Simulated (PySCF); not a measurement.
Polarisability and C₆ of Po⁺ (polonium, charge +1)

[Xe] 4f14 5d10 6s2 6p3, high-spin 4S determinant. Computed with PySCF 2.14 in aug-cc-pwCVTZ-DK3 with one added diffuse shell each of s, d, f type (12s10p9d6f1g, 138 functions), with scalar relativity by spin-free X2C-1e. Coupled (time-dependent) response in atomic units; α is the mean over directions.

```tsv
method	mean α (bohr³)	C₆ (like pair)	S(−4)
TPSSh	25.54	249.9	133.7
```

S(−4) is the Cauchy moment in α(ω) = α(0) + S(−4) ω² + …

α(iu) at TPSSh:

```csv
u (hartree),α(iu) (bohr³)
0,25.54
0.0500,25.21
0.100,24.29
0.200,21.30
0.300,17.91
0.500,12.41
0.750,8.306
1.00,6.022
1.50,3.731
2.00,2.616
3.00,1.530
5.00,0.7140
```

A single London oscillator, α(iu) = α/(1 + u²/ω²), gives C₆ = (3/4) ω α². Matching the computed C₆ needs ω = 4 × 249.9 / (3 × 25.54²) = 0.511 hartree.

For an ion, C₆ is the dispersion term alone; charge-induced terms of lower order in 1/R come first.

Spin-orbit coupling, which splits the p, d and f shells strongly at this Z, is absent. Spin-orbit coupling is strong in this species (close to jj coupling), so the high-spin LS determinant is a model state, not a physical level.

Cost: the PySCF run behind this took 1.7 min of wall time on 2 threads of Arm Neoverse V1. The host was shared with other jobs, which can slow a run. Work shared with other runs, such as the integrals, isn't counted.
